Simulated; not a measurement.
(1) Predict a relaxed structure of cis-Cu(NCS)2(en)2 (C6H16CuN6S2), charge 0, doublet, at PBE-D4/def2-SVP.

Results:

(1) 
Cartesian coordinates in Å:
```
C 0.3875 1.5503 3.0874
C 1.2229 -2.7406 -0.2437
C 0.7773 2.4327 -0.5322
C 2.1220 1.7018 -0.4745
C -2.3081 -1.2496 0.0560
C -1.9760 -1.6663 -1.3790
Cu 0.4780 -0.2020 0.8688
N -0.0771 0.4953 2.7359
N 1.4453 -1.5542 -0.3294
N -0.3224 1.4800 -0.3502
N 2.2081 0.9359 0.7790
N -1.1901 -1.4205 1.0001
N -1.0006 -0.7922 -2.0425
S 1.0863 2.9644 3.4748
S 0.8400 -4.3072 -0.1233
H -0.6306 0.9791 -1.2132
H -1.1411 1.9315 0.0705
H 0.7174 3.0101 -1.4833
H 0.7413 3.1678 0.2997
H 2.2050 0.9760 -1.3102
H 2.9541 2.4335 -0.5784
H 2.2781 1.5640 1.6019
H 3.0045 0.2864 0.7724
H -0.8731 -2.4064 1.0111
H -1.4625 -1.1586 1.9588
H -3.1875 -1.8479 0.3881
H -2.6167 -0.1837 0.0780
H -1.6621 -2.7391 -1.3685
H -2.9292 -1.6234 -1.9460
H -1.0426 -0.9458 -3.0566
H -0.0480 -1.0713 -1.7514
```
The metal has 5 neighbours: N 2.07 Å, N 2.05 Å, N 2.23 Å, N 2.07 Å, N 2.07 Å. This is one stationary point.

Another isomer (doublet) lies 0.32 eV lower at PBE0-D4/def2-TZVP; other spin states weren't run for this one.

Cost: the PBE-D4/def2-SVP relaxation behind this (31 atoms in its input) took 3.2 min of wall time on one NVIDIA H100 GPU, with 2 threads of AMD EPYC 7R13. The host and GPU were shared with other jobs. The program was a development build.
